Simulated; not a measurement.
`NB1N=C1O` + H₂ → `OC1=NB1` + NH₃ at 500 K and 1 bar (hydrogenolysis of a B–N bond).

Isolated molecules relaxed with PBE0-D4/def2-TZVP; ΔE leaves out vibrations. CCSD(T)/CBS adds triple-zeta CCSD(T) − MP2 to the extrapolated MP2 energy (def2 sets, frozen cores). This one scheme is used for every species. One conformer a species, not always the lowest.

| species | CCSD(T)/CBS energy (Eh) | H − E (kJ/mol) | S (J/(mol·K)) |
| --- | --- | --- | --- |
| `NB1N=C1O` | -249.23955 | 181.5 | 345.2 |
| H₂ | -1.17544 | 41.0 | 145.5 |
| `OC1=NB1` | -193.88003 | 123.1 | 301.1 |
| NH₃ | -56.50880 | 108.2 | 211.8 |

H − E and S are ideal-gas, rigid-rotor, harmonic terms from PBE0-D4/def2-TZVP, for one conformer and one mirror image of each species. For small species the MP2-based limit differs from directly extrapolated CCSD(T) by up to some mEh (0.8 for H₂); such offsets cancel only in part. 1 Eh = 2625.50 kJ/mol, R = 8.31446 J/(mol·K).

Q: By hand: ΔE, ΔH, ΔS and ΔG.

A: ΔE = (-193.88003) + (-56.50880) − (-249.23955) − (-1.17544) = 0.02616 Eh = 68.7 kJ/mol. Δ(H − E) = 123.1 + 108.2 − 181.5 − 41.0 = 8.8, so ΔH = 77.5 kJ/mol. ΔS = 301.1 + 211.8 − 345.2 − 145.5 = 22.2 J/(mol·K). ΔG = 77.5 − 500 × (22.2)/1000 = 66.4 kJ/mol.

Q: By hand: the equilibrium constant, and the temperature at which ΔG would vanish if ΔH and ΔS stayed fixed.

A: log₁₀ K = −ΔG/(RT ln 10) = -6.9. ΔG = 0 at ΔH/ΔS = 3491 K, far beyond where these terms or the molecules hold.

ΔH outweighs TΔS. A doubt of 5 kJ/mol in ΔE shifts log₁₀ K by 0.5 here. Other conformers and mirror images would add mixing entropy, several J/(mol·K) or more a flexible species. These are equilibria of isolated gas molecules and say nothing of rates. Largest T1 diagnostic: 0.014 (customary marks: 0.02 for closed shells, 0.045 for open ones).

Wall times of runs on species here (2 to 8 atoms): PBE0-D4/def2-TZVP relaxation (4 runs), 0.15 to 24 s each; PBE0-D4/def2-TZVP vibrational analysis (4 runs), 0.15 s to 1.9 min each. They ran on 2 threads of various AMD EPYC and Arm Neoverse processors (where recorded). Some hosts were shared, and the program was a development build.
